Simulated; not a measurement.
The numbers below are computed, except where a source is named.
Spin polarisation of the 5f11 shell in the einsteinium ion Es2+. Start: [Rn] 5f(up 5.5, down 5.5); electrons of 5f are moved from spin down to spin up, other shells keep equal spins. Code: a radial shooting solver on a logarithmic mesh with Libxc functionals. Model: scalar-relativistic Kohn-Sham, BLYP, spin-polarised, spherical densities, finite nucleus; Fermi nuclear charge, rms radius of each element as measured or else 0.836 A^(1/3) + 0.57 fm.

| moment (Bohr magnetons) | E - E(0) (eV) | e(5f up) (eV) | e(5f down) (eV) | 6p down minus up (eV) | 6s down minus up (eV) |
|---|---|---|---|---|---|
| 0 | 0.000 | -18.877 | -18.877 | 0.000 | 0.000 |
| 0.75 | -0.078 | -19.081 | -18.663 | 0.265 | 0.382 |
| 1.5 | -0.314 | -19.275 | -18.439 | 0.529 | 0.763 |
| 2.25 | -0.706 | -19.458 | -18.205 | 0.793 | 1.143 |
| 3 | -1.254 | -19.631 | -17.962 | 1.057 | 1.523 |

At moment 3 the spin-polarisation energy is -1.254 eV and the 5f exchange splitting 1.669 eV, that is 0.556 eV per Bohr magneton; E = -I m^2/4 would give I = 0.557 eV.

Run times: 5 timed runs behind this needed 0.35 to 0.37 s of wall time each (median 0.35 s), on one thread (processor not recorded).
